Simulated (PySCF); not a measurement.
O₂Ti, charge +1, doublet, geometry from GFN2-xTB (such geometries of metal compounds can be far from the true shape) (the multiplicity is a formal guess); B3LYP/def2-SVP, COSMO(tetrahydrofuran) (PySCF).

Input for PySCF:
```python
from pyscf import gto, scf, dft, solvent

mol = gto.M(
    atom='''
Ti    0.29005829   -0.23640645    0.29063945
O     0.52329374    0.48577907   -1.18917929
O    -1.32095405    0.16433867    0.38992080
''',
    basis='def2-svp',
    charge=1,
    spin=1,
    verbose=3,
)

mf = dft.UKS(mol)
mf.xc = 'b3lyp'
mf = mf.PCM()
mf.with_solvent.method = 'COSMO'
mf.with_solvent.eps = 7.4257
mf.kernel()
mf.analyze()
```

It wrote (shortened):

```
WARN: PCM is an experimental feature. It is still in testing.
Features and APIs may be changed in the future.

converged SCF energy = -999.493804881851  <S^2> = 0.81398286  2S+1 = 2.0629909
**** MO energy ****
                             alpha | beta                alpha | beta
MO #1   energy= -179.036700938748  | -179.036548009572  occ= 1 | 1
MO #2   energy= -20.0587631885291  | -20.0621414946847  occ= 1 | 1
MO #3   energy= -19.2849215149507  | -19.2668375616039  occ= 1 | 1
MO #4   energy= -19.2849039417276  | -19.26681359101    occ= 1 | 1
MO #5   energy= -16.779973344561   | -16.7820807038447  occ= 1 | 1
MO #6   energy= -16.7777926781352  | -16.7808772573512  occ= 1 | 1
MO #7   energy= -16.7759065814682  | -16.7790641294147  occ= 1 | 1
MO #8   energy= -2.52477187256702  | -2.53706218568956  occ= 1 | 1
MO #9   energy= -1.64742205079717  | -1.66071699511294  occ= 1 | 1
MO #10  energy= -1.64691317375006  | -1.66052435461273  occ= 1 | 1
MO #11  energy= -1.63686721940539  | -1.64714975421389  occ= 1 | 1
MO #12  energy= -1.01706361719603  | -0.968132780119926 occ= 1 | 1
MO #13  energy= -1.01014662531429  | -0.960877855203464 occ= 1 | 1
MO #14  energy= -0.529185461385045 | -0.470728479091444 occ= 1 | 1
MO #15  energy= -0.487419907162019 | -0.447288173236906 occ= 1 | 1
MO #16  energy= -0.467001827883673 | -0.444559237123189 occ= 1 | 1
MO #17  energy= -0.460782368513872 | -0.441647190581098 occ= 1 | 1
MO #18  energy= -0.459138859267424 | -0.440613171486618 occ= 1 | 1
MO #19  energy= -0.454533750032592 | -0.28517912025085  occ= 1 | 0
MO #20  energy= -0.197994916114659 | -0.203604558813731 occ= 0 | 0
MO #21  energy= -0.185408699844875 | -0.190978902586564 occ= 0 | 0
MO #22  energy= -0.166004903157844 | -0.169559757750292 occ= 0 | 0
MO #23  energy= -0.155937641817614 | -0.153517460973587 occ= 0 | 0
MO #24  energy= -0.0967730879513762 | -0.0917585937912868 occ= 0 | 0
MO #25  energy= -0.086081600625977 | -0.0796638339231621 occ= 0 | 0
MO #26  energy= 0.0215882101253952 | 0.0233357049158132 occ= 0 | 0
MO #27  energy= 0.025251474231291  | 0.0275206142554603 occ= 0 | 0

To work with the spin densities directly, `use mulliken_meta_spin()` only printing them here.

 ** Mulliken spin pop alpha/beta on meta-lowdin orthogonal AOs **
 ** Mulliken Spin Density (per atom)  **
spin density of  0 Ti =     -0.37957
spin density of  1 O =      0.68974
spin density of  2 O =      0.68983
 ** Mulliken pop alpha/beta on meta-lowdin orthogonal AOs **
 ** Mulliken atomic charges   ( Nelec_alpha | Nelec_beta ) **
charge of  0Ti =      1.43952  (    10.09045     10.47002 )
charge of  1O =     -0.21979  (     4.45476      3.76502 )
charge of  2O =     -0.21973  (     4.45478      3.76495 )

WARN: System has nonzero charge 1; the dipole moment is origin-dependent.
Location of origin: [0. 0. 0.]

Dipole moment(X, Y, Z, Debye):  4.29591, -3.50138,  4.30506
```
